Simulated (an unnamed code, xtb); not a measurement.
## Two structures of BClGeH3In

Structure I is a singlet given by its coordinates and structure II is a singlet given by its coordinates. Both are isolated molecules in the gas phase, relaxed with B3LYP-D3(BJ)/def2-SVP.

I (Å):

```xyz
7

B    -0.4272   -0.3112    0.5734
Cl    0.2527   -1.7304   -2.5490
Ge   -1.3093   -0.4288   -1.2311
In   -0.8581    0.2863   -4.1065
H    -1.1066    0.3168    1.3538
H     0.4449   -1.0633    0.9248
H     0.0232    0.5396   -0.3510
```

Close contacts (Å): B1–Ge3 2.01, Cl2–Ge3 2.42, Cl2–In4 2.78, Ge3–In4 3.00, B1–H5 1.21, B1–H6 1.20, B1–H7 1.33, Ge3–H7 1.87.

II (Å):

```xyz
7

B    -1.2286    0.9194   -1.8572
Cl   -2.4846   -0.3491    0.8623
Ge   -2.5048   -0.7108   -1.3546
In    0.2590    2.8720   -2.1273
H    -0.1885    0.6928   -1.2218
H    -1.0288    0.9979   -3.0769
H    -1.8234    1.9118   -1.4116
```

Close contacts (Å): B1–Ge3 2.13, B1–In4 2.47, Cl2–Ge3 2.25, B1–H5 1.24, B1–H6 1.24, B1–H7 1.24, In4–H5 2.40, In4–H6 2.46, In4–H7 2.40.

**Question.** Which of the two would you expect CCSD(T)/def2-SVP + ΔMP2/def2-TZVPP electronic energies to favour?

**Answer.** Too close to call at this level: CCSD(T)/def2-SVP + ΔMP2/def2-TZVPP gives E(II) − E(I) = +0.63 kcal/mol.

The same difference at several levels:

| level | geometry | E(II) − E(I) (kcal/mol) | departure from the last row (kcal/mol) | job, with rough time for the two |
| --- | --- | --- | --- | --- |
| B3LYP-D3(BJ)/def2-SVP | B3LYP-D3(BJ)/def2-SVP | +2.47 | +1.83 | optimisation, 57 s |
| HF/def2-SVP | B3LYP-D3(BJ)/def2-SVP | +0.72 | +0.09 | part of the CCSD(T) run |
| MP2/def2-SVP | B3LYP-D3(BJ)/def2-SVP | +2.56 | +1.93 | part of the CCSD(T) run |
| CCSD(T)/def2-SVP | B3LYP-D3(BJ)/def2-SVP | +1.96 | +1.33 | single point |
| CCSD(T)/def2-SVP + ΔMP2/def2-TZVPP | B3LYP-D3(BJ)/def2-SVP | +0.63 |  | single point, 44 s |

The largest departure from CCSD(T)/def2-SVP + ΔMP2/def2-TZVPP is that of MP2/def2-SVP, 1.93 kcal/mol. Levels run at GFN2-xTB geometries aren't shown. The last row adds to CCSD(T) the change of the MP2 difference between the two basis sets, here −1.33 kcal/mol.

With harmonic frequencies from B3LYP-D3(BJ)/def2-SVP (ideal gas, rigid rotor, one conformer each, 298.15 K, 1 atm): on the last row, ΔE + ΔZPE = +0.83 kcal/mol. A mode under 50 cm⁻¹ makes harmonic enthalpies and free energies unreliable, so none is given.

The correlated steps freeze 19 core orbitals; the filled d shell of Ge and In is correlated, in a basis made for valence electrons. Atoms past krypton carry core potentials in the def2 sets and no spin–orbit term is included. Programs: unnamed code; the last row on 2 threads of Arm Neoverse V1 on a shared host.

Hardware: 14 timed runs behind this (inputs of 7 atoms), on 2 threads of Arm Neoverse V1. The machines were shared with other jobs. The unnamed code was a development build.
